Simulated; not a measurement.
All-electron atom: Es+ in [Rn] 5f11 7s1. Calculated with a radial shooting solver on a logarithmic mesh with Libxc functionals: scalar-relativistic Kohn-Sham, HCTH/407, spin-polarised, spherical densities, finite nucleus; open shells are filled with parallel spins first (spin-orbit coupling, left out, can overturn this in heavy ions); Fermi nuclear charge, rms radius 5.85 fm (estimated from 0.836 A^(1/3) + 0.57 fm).

Local quantities along the radius. ELF = 1/(1 + alpha^2) is the electron localisation function; alpha = (tau - tau_W)/tau_unif compares the Pauli kinetic energy density with that of the uniform gas (summed over spins); 4 pi r^2 rho is in e/bohr; r v_xc is r times the local exchange-correlation potential of spin up (hartree bohr). tau is taken from the large components.

r (bohr),ELF,alpha,4 pi r^2 rho,r v_xc
0.001546,0.999,0.02664,53.74,-0.1896
0.001814,0.999,0.03039,63.56,-0.2132
0.002112,0.999,0.03497,73.88,-0.2375
0.002478,0.998,0.04130,85.61,-0.2651
0.002908,0.998,0.04983,97.93,-0.2944
0.003413,0.996,0.06161,110.3,-0.3250
0.004005,0.994,0.07830,122.2,-0.3564
0.0047,0.990,0.1026,132.6,-0.3879
0.005471,0.982,0.1369,140.3,-0.4171
0.00642,0.964,0.1919,145.4,-0.4456
0.007534,0.928,0.2784,146.8,-0.4703
0.008842,0.853,0.4151,144.3,-0.4892
0.01038,0.719,0.6244,138.9,-0.5008
0.01218,0.545,0.9136,132.5,-0.5071
0.01418,0.405,1.211,128.1,-0.5181
0.01663,0.338,1.400,128.4,-0.5542
0.01952,0.362,1.327,136.0,-0.6170
0.02291,0.469,1.064,151.5,-0.6870
0.02688,0.611,0.7983,171.6,-0.7577
0.0313,0.711,0.6373,189.2,-0.8260
0.03673,0.747,0.5812,198.9,-0.8909
0.0431,0.703,0.6507,194.7,-0.9359
0.05058,0.565,0.8768,179.2,-0.9531
0.05935,0.403,1.218,162.8,-0.9613
0.06965,0.353,1.355,158.4,-1.014
0.08108,0.449,1.107,169.7,-1.102
0.09515,0.616,0.7889,188.1,-1.200
0.1117,0.700,0.6546,193.7,-1.288
0.131,0.641,0.7486,175.0,-1.321
0.1538,0.440,1.129,143.6,-1.286
0.1805,0.319,1.463,124.9,-1.292
0.2101,0.431,1.149,130.2,-1.397
0.2465,0.640,0.7501,143.6,-1.524
0.2893,0.714,0.6335,138.2,-1.607
0.3395,0.625,0.7742,107.9,-1.563
0.3984,0.396,1.235,72.99,-1.409
0.4638,0.296,1.542,54.51,-1.323
0.5443,0.459,1.086,50.52,-1.423
0.6387,0.627,0.7710,49.16,-1.522
0.7496,0.611,0.7976,42.34,-1.548
0.8796,0.507,0.9854,32.40,-1.495
1.032,0.441,1.126,23.92,-1.431
1.202,0.461,1.082,18.17,-1.385
1.41,0.512,0.9756,13.35,-1.323
1.655,0.512,0.9769,9.034,-1.224
1.942,0.420,1.176,5.419,-1.084
2.279,0.267,1.658,2.899,-0.8974
2.674,0.159,2.303,1.480,-0.7567
3.113,0.149,2.392,0.8263,-0.7170
3.654,0.227,1.843,0.4807,-0.6908
4.288,0.347,1.373,0.2637,-0.5612
5.032,0.529,0.9439,0.1180,-0.3056
5.905,0.746,0.5835,0.04470,-0.3120
6.929,0.844,0.4304,0.01416,-0.4675
8.067,0.842,0.4337,0.003667,-0.5195
9.466,0.715,0.6316,0.0005975,-0.3710

On this mesh the ELF has minima near r = 0.017, 0.070, 0.18, 0.46, 1.0, 3.1 bohr, which separate the shells, and maxima near 0.037 (0.75), 0.11 (0.70), 0.29 (0.71), 0.64 (0.63), 1.4 (0.51), 6.9 (0.84).

Run time: the calculation behind this took 0.56 s (wall time) on one thread (processor not recorded).
